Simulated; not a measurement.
Sm4+, 58 electrons, occupied as [Xe] 4f4 (the NIST ground configuration). Calculated with a radial shooting solver on a logarithmic mesh with Libxc functionals: Dirac Kohn-Sham, XLYP, spin-unpolarised, spherical densities, finite nucleus; open shells are shared between the two j in proportion to 2j + 1; Fermi nuclear charge, rms radius 5.0819 fm.

Normalised radial functions P(r) = r R(r) (large component), r in bohr:

| r | 4d3/2 |
|---|---|
| 0.0009274 | 0.0000 |
| 0.001227 | 0.0000 |
| 0.001611 | 0.0001 |
| 0.002131 | 0.0001 |
| 0.00282 | 0.0002 |
| 0.003701 | 0.0004 |
| 0.004897 | 0.0008 |
| 0.006428 | 0.0015 |
| 0.008505 | 0.0032 |
| 0.01116 | 0.0064 |
| 0.01477 | 0.0131 |
| 0.01954 | 0.0264 |
| 0.02565 | 0.0509 |
| 0.03394 | 0.0970 |
| 0.04455 | 0.1737 |
| 0.05895 | 0.2974 |
| 0.07737 | 0.4627 |
| 0.1024 | 0.6512 |
| 0.1355 | 0.7782 |
| 0.1778 | 0.7186 |
| 0.2352 | 0.3535 |
| 0.3088 | -0.2777 |
| 0.4086 | -0.9735 |
| 0.5363 | -1.3529 |
| 0.7096 | -1.2508 |
| 0.9388 | -0.8148 |
| 1.232 | -0.3833 |
| 1.63 | -0.1188 |
| 2.14 | -0.0237 |
| 2.832 | -0.0025 |
| 3.717 | -0.0001 |
| 4.918 | 0.0000 |

4d3/2: eigenvalue -183.26 eV, 1 radial node at r = 0.277 bohr, <r> = 0.658 bohr, 90 % of the charge inside 0.986 bohr.

Time and hardware: the run behind this took 0.2 s of wall time on one thread (processor not recorded).
